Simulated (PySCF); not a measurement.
Al(Cl)(H)(iPr) (C3H8AlCl), SMILES C[CH]([AlH][Cl])C. Atoms are numbered in the order given.

```xyz
13

Al     0.4523    -0.7119     0.4614
Cl     0.0115     0.4525     2.1721
H      1.0130    -2.1701     0.7270
C      0.1956     0.0786    -1.3177
C     -0.7503     1.2789    -1.3404
C     -0.1813    -0.9787    -2.3591
H      1.2133     0.4452    -1.5713
H     -0.7719     1.7536    -2.3373
H     -1.7860     0.9818    -1.1050
H     -0.4640     2.0505    -0.6093
H      0.5187    -1.8301    -2.3706
H     -0.1933    -0.5530    -3.3780
H     -1.1892    -1.3886    -2.1761
```
Charge 0, spin multiplicity 1.

Coordinates come from a PBE0-D3(BJ)/def2-SVP optimisation. One conformer was computed; it need not be the lowest.

The numbers are results of PBE/def2-TZVP in PySCF, not measurements.

ESP charges are fitted to the potential on shells at 1.4 to 2.0 van der Waals radii. Atomic charges (e):

```json
[
 {"atom": "Al1", "ESP fit": "0.54", "Mulliken": "0.42", "Löwdin": "-0.05", "IAO": "0.84", "meta-Löwdin": "0.68"},
 {"atom": "Cl2", "ESP fit": "-0.28", "Mulliken": "-0.26", "Löwdin": "0.28", "IAO": "-0.35", "meta-Löwdin": "-0.32"},
 {"atom": "H3", "ESP fit": "-0.22", "Mulliken": "-0.08", "Löwdin": "-0.10", "IAO": "-0.19", "meta-Löwdin": "-0.13"},
 {"atom": "C4", "ESP fit": "0.39", "Mulliken": "-0.16", "Löwdin": "-0.42", "IAO": "-0.44", "meta-Löwdin": "-0.33"},
 {"atom": "C5", "ESP fit": "-0.53", "Mulliken": "-0.36", "Löwdin": "-0.31", "IAO": "-0.42", "meta-Löwdin": "-0.34"},
 {"atom": "C6", "ESP fit": "-0.49", "Mulliken": "-0.37", "Löwdin": "-0.31", "IAO": "-0.42", "meta-Löwdin": "-0.34"},
 {"atom": "H7", "ESP fit": "-0.05", "Mulliken": "0.09", "Löwdin": "0.17", "IAO": "0.14", "meta-Löwdin": "0.12"},
 {"atom": "H8", "ESP fit": "0.12", "Mulliken": "0.11", "Löwdin": "0.12", "IAO": "0.14", "meta-Löwdin": "0.11"},
 {"atom": "H9", "ESP fit": "0.12", "Mulliken": "0.11", "Löwdin": "0.12", "IAO": "0.13", "meta-Löwdin": "0.11"},
 {"atom": "H10", "ESP fit": "0.09", "Mulliken": "0.13", "Löwdin": "0.13", "IAO": "0.15", "meta-Löwdin": "0.12"},
 {"atom": "H11", "ESP fit": "0.08", "Mulliken": "0.13", "Löwdin": "0.13", "IAO": "0.14", "meta-Löwdin": "0.11"},
 {"atom": "H12", "ESP fit": "0.11", "Mulliken": "0.11", "Löwdin": "0.12", "IAO": "0.14", "meta-Löwdin": "0.11"},
 {"atom": "H13", "ESP fit": "0.12", "Mulliken": "0.11", "Löwdin": "0.12", "IAO": "0.13", "meta-Löwdin": "0.11"}
]
```
